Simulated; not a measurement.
CH6BClOSi can be A, `CB(Cl)[SiH2]O`, or B, `C[SiH2]B(O)Cl`.

Computed with an electronic-structure code on PBE0-D4/def2-TZVP structures; ΔE is electronic, products minus reactants. CBS: MP2 limit from def2 TZ/QZ plus the TZ coupled-cluster correction, frozen cores. DFT in def2-TZVPP. B3LYP here is the variant with VWN-RPA as its local correlation; programs differ in this. Each species was taken in one conformer, which may not be the lowest.

A:

```xyz
11

C    -1.4749   -0.4990   -0.7166
B    -0.0642    0.1258   -0.8875
Cl    0.5386    0.4738   -2.5057
Si    1.2345    0.5556    0.6038
O     0.6313    0.2942    2.1251
H    -1.3275   -1.5817   -0.5839
H    -1.9715   -0.1557    0.1950
H    -2.1341   -0.3670   -1.5765
H     1.5776    2.0008    0.5590
H     2.4855   -0.2330    0.3860
H     0.5047   -0.6136    2.4014
```

B:

```xyz
11

C    -0.821    0.645    1.406
Si   -0.455    0.403   -0.415
B     0.910   -1.066   -0.723
O     1.949   -1.013   -1.579
Cl    0.746   -2.573    0.190
H    -1.594    1.402    1.553
H     0.075    0.961    1.945
H    -1.167   -0.293    1.845
H     0.048    1.673   -1.025
H    -1.700    0.036   -1.149
H     2.008   -0.175   -2.047
```

Task: Which isomer does CCSD(T)/CBS put lower? Give the gap. (Estimate.)

Result: The calculation gave: B, by 44.3 kJ/mol.

Task: Give E(B) − E(A) in kJ/mol with PBE0-D4, MP2/def2-TZVPP, CCSD(T)/def2-TZVPP, B3LYP, r2SCAN-D4, B3LYP-D4, ωB97M-V. (Best estimate.)

Result: The calculation gave: PBE0-D4 -50.3, MP2/def2-TZVPP -46.2, CCSD(T)/def2-TZVPP -47.4, B3LYP -46.0, r2SCAN-D4 -48.4, B3LYP-D4 -46.2, ωB97M-V -48.2. None reverses the order clearly.

Largest T1 diagnostic: 0.013.

In def2-TZVPP, CCSD(T) changes the Hartree–Fock value by −9.8 kJ/mol (the triples alone add −2.2 kJ/mol) and MP2 changes it by −8.7 kJ/mol.

Wall times of runs on species here (11 atoms): PBE0-D4/def2-TZVPP single point (2 runs), 2.5 to 2.9 s each; B3LYP-D4/def2-TZVPP single point (2 runs), 3.9 to 4.4 s each; r2SCAN-D4/def2-TZVPP single point (2 runs), 4 to 4.4 s each; wB97M-V/def2-TZVPP single point (2 runs), 9.5 to 11 s each; PBE0-D4/def2-TZVP relaxation (2 runs), 26 to 40 s each; CCSD(T)/def2-TZVPP single point (2 runs), 2 to 2.2 min each. They ran on 4 threads of Arm Neoverse V2. The hosts were shared, so the times are rough. The program was a development build.
